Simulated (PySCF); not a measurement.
The same groups moved round the core (propene amino). Gas-phase values, no solvent. One relaxed conformer stands for each flexible species; it need not be the lowest. Strings in code marks are SMILES.

The S1 excitation (TDA) from two functionals at the same geometries (r2SCAN-D4/def2-TZVP), both in PySCF: PBE-D3(BJ)/def2-TZVP and r2SCAN-D4/def2-TZVP. Excitations are Tamm–Dancoff values on a coarser integration grid. The basis has no diffuse functions, so Rydberg states are missing or too high.

| species | r2SCAN-D4/def2-TZVP (eV) |
|---|---|
| `C(N)(C)=C` | 5.93 |
| `C(=C)CN` | 5.49 |
| `C/C=C/N` | 6.04 |
| `C(=C/C)/N` | 5.75 |

Problem. What does PBE-D3(BJ)/def2-TZVP give for each?

Solution. 
- `C(N)(C)=C`: 5.03
- `C(=C)CN`: 4.95
- `C/C=C/N`: 5.09
- `C(=C/C)/N`: 4.88
Over these rows, drawn at random from the members with no instability flagged (it was tested for open shells, ions and some series alone), PBE minus r2SCAN-D4: mean -0.81 eV, from -0.95 eV to -0.54 eV.
